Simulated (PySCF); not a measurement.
C4H7O3 (charge -1).
Cartesian coordinates in Å at the PBE0-D3(BJ)/def2-SVP level; atoms count from 1:
```xyz
14
C4H7O3 angstrom
C     -0.6005    1.5716    0.3729
C     -0.0533    0.2635   -0.1782
C     -1.0680   -0.8719   -0.0876
O      1.1043   -0.0351    0.5395
C      2.0580   -0.9307   -0.0979
O      1.7336   -1.3195   -1.2290
O      3.0327   -1.1461    0.6130
H     -1.5115    1.8906   -0.1617
H      0.1587    2.3640    0.2848
H     -0.8447    1.4616    1.4428
H      0.2033    0.3844   -1.2479
H     -1.3175   -1.0759    0.9678
H     -0.6084   -1.7669   -0.5299
H     -1.9995   -0.6377   -0.6323
```

Computed, not measured: PBE0-D3(BJ)/def2-SVP geometry optimisation, gas phase in PySCF 2.14.0.

Take the most abundant isotopes and a rigid rotor. The values belong to one conformer with, in the numbering `[CH3:1][CH:2]([CH3:3])[O:4][C:5](=[O:6])[O-:7]`, C1–C2–O4–C5 -158°, C2–O4–C5–O6 1°.

Question: Give the principal moments of inertia and the rotational constants in MHz.

Answer: Ia = 98.99, Ib = 281.87, Ic = 329.24 u·Å²; 505379 MHz·u·Å²/I gives A = 5105, B = 1793, C = 1535 MHz.

Question: Classify the top.

Answer: An asymmetric top: κ = (2 × 1793 − 5105 − 1535)/(5105 − 1535) = -0.86.

Question: What does the inertial defect say?

Answer: Not planar: Δ = Ic − Ia − Ib = -51.62 u·Å². For a rigid frame Δ = −2 Σ m c², so Σ m c² = 25.81 u·Å² lies off the ab plane: 7.11 from hydrogen and 18.70 from heavier atoms. The atom farthest from that plane is 1.71 Å away.

Question: Predict some low-J microwave lines.

Answer: The dipole components (about the centre of mass, as the species is charged) are |μa| = 6.20 D, |μb| = 0.18 D, |μc| = 0.07 D. The squared components, which scale the intensities, stand as 1.00 : 0.00 : 0.00 (a : b : c). Some lines, for components of 0.1 D or more:

| type | branch | J(Ka,Kc) | MHz | lower level (cm⁻¹) |
| --- | --- | --- | --- | --- |
| b | R | 3(1,2) ← 2(2,1) | 425 | 0.792 |
| b | Q | 1(1,0) ← 1(0,1) | 3570 | 0.111 |
| b | Q | 2(1,1) ← 2(0,2) | 3843 | 0.333 |
| b | Q | 3(1,2) ← 3(0,3) | 4278 | 0.664 |
| a | R | 2(1,2) ← 1(1,1) | 6398 | 0.221 |
| a | R | 2(0,2) ← 1(0,1) | 6641 | 0.111 |
| b | R | 3(0,3) ← 2(1,2) | 6857 | 0.435 |
| a | R | 2(1,1) ← 1(1,0) | 6914 | 0.230 |
| b | Q | 4(2,2) ← 4(1,3) | 9277 | 1.267 |
| b | R | 2(1,2) ← 1(0,1) | 9710 | 0.111 |
| b | Q | 2(2,0) ← 2(1,1) | 9951 | 0.461 |
| b | Q | 4(2,3) ← 4(1,4) | 11638 | 1.181 |
| b | R | 3(1,3) ← 2(0,2) | 12657 | 0.333 |
| a | R | 4(0,4) ← 3(0,3) | 13169 | 0.664 |
| a | R | 4(2,2) ← 3(2,1) | 13443 | 1.128 |
| a | R | 4(1,3) ← 3(1,2) | 13797 | 0.806 |
| b | R | 2(2,0) ← 1(1,1) | 17123 | 0.221 |
| b | Q | 3(3,0) ← 3(2,1) | 17143 | 1.128 |
| b | Q | 3(3,1) ← 3(2,2) | 17215 | 1.125 |
| b | Q | 4(3,2) ← 4(2,3) | 17254 | 1.569 |
| b | R | 3(2,2) ← 2(1,1) | 19920 | 0.461 |
| b | R | 3(2,1) ← 2(1,2) | 20766 | 0.435 |
| b | R | 4(2,3) ← 3(1,2) | 22859 | 0.806 |
| b | Q | 4(4,0) ← 4(3,1) | 24060 | 2.144 |
| b | R | 3(3,1) ← 2(2,0) | 27184 | 0.793 |
| b | R | 4(3,1) ← 3(2,2) | 30557 | 1.125 |

Stationary, but not proved a minimum. The geometry's basis has no diffuse functions, a weakness for an anion. These are rigid-rotor constants of the computed structure; measured ground-state constants (B0) also hold zero-point vibration. A rigid rotor knows nothing of internal rotation, which can split or shift real lines.

Run time: the PBE0-D3(BJ)/def2-SVP geometry optimisation behind this (14 atoms in its input) took 6.3 min of wall time on one thread (processor not recorded).
